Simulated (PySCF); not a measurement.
Level of theory: B3LYP-D3(BJ)/def2-TZVP // PBE-D3(BJ)/def2-SVP run with PySCF 2.14.0. Gas-phase values, no solvent. One relaxed conformer stands for a flexible species; it need not be the lowest. B3LYP has the VWN-RPA correlation part, as in Gaussian. 

Reference species: [Zr(OH)4(O(CH3)2)] (neutral, multiplicity 1).

```yaml
HOMO–LUMO gap: 7.59 eV
HOMO: -7.77 eV
```

Changed species: [Zr(OH)4(pyridine)] (adduct with pyridine; the reference has adduct with O(CH3)2).

Task: What does the change do to the HOMO–LUMO gap and HOMO?

Result: the HOMO–LUMO gap falls by 1.64 eV, to 5.95 eV; the HOMO increases by 0.26 eV, to -7.51 eV.
